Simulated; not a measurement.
Br$_{2}$Sn, charge +2, triplet, geometry from GFN2-xTB of the parent state (such geometries of metal compounds can be far from the true shape) (a state made from the parent by changing its charge; the spin is typed, not shown lowest) (all electrons, no relativity); SVWN5/STO-3G.

Here is a job for the program.
Input:
```yaml
crystal:
  periodic: [false, false, false]
  atoms:
    - {symbol: Sn, position_ang: [-0.02282736, -0.00101572, 1.02101170]}
    - {symbol: Br, position_ang: [1.03639339, 1.68673076, -0.70481009]}
    - {symbol: Br, position_ang: [-1.00378288, -1.68527973, -0.75377805]}
basis:
  gaussian:
    orbitals: STO-3G
hamiltonian:
  xc: {name: SVWN5}
total_charge: 2
magnetization: {spin_polarized: false, initial_magnetization: 2}
```

Output, abridged:

```
Functional definition: SVWN5
709 factors; integrals over basis functions are off by at most 2.2e-5 eV
mean field evaluation 1: about -300500.9051 eV, gradient 2.2e1 eV
mean field evaluation 2: about -300500.8983 eV, gradient 2.2e1 eV
mean field evaluation 4: about -300505.5943 eV, gradient 1.2e1 eV
mean field evaluation 8: about -300506.6770 eV, gradient 2.1e0 eV
mean field evaluation 16: about -300506.6156 eV, gradient 5.1e-1 eV
mean field evaluation 32: about -300505.6048 eV, gradient 4.4e-2 eV
mean field evaluation 64: about -300506.2318 eV, gradient 4.4e-1 eV
mean field evaluation 96: about -300506.6946 eV, gradient 4.0e-1 eV
mean field evaluation 128: about -300470.1651 eV, gradient 1.9e1 eV
mean field -300506.73711979 eV, -11043.4188983700 hartree, gradient 4.6e-6 eV, S^2 2.000000; 17 other end points of the search recorded, 0 dependent functions left out
reference -300506.73713474 eV, -11043.4188989195 hartree; 60, 58 occupied and 3, 5 virtual orbitals, 709 factors
Total energy: -300506.73713474 eV, -11043.4188989195 hartree
```
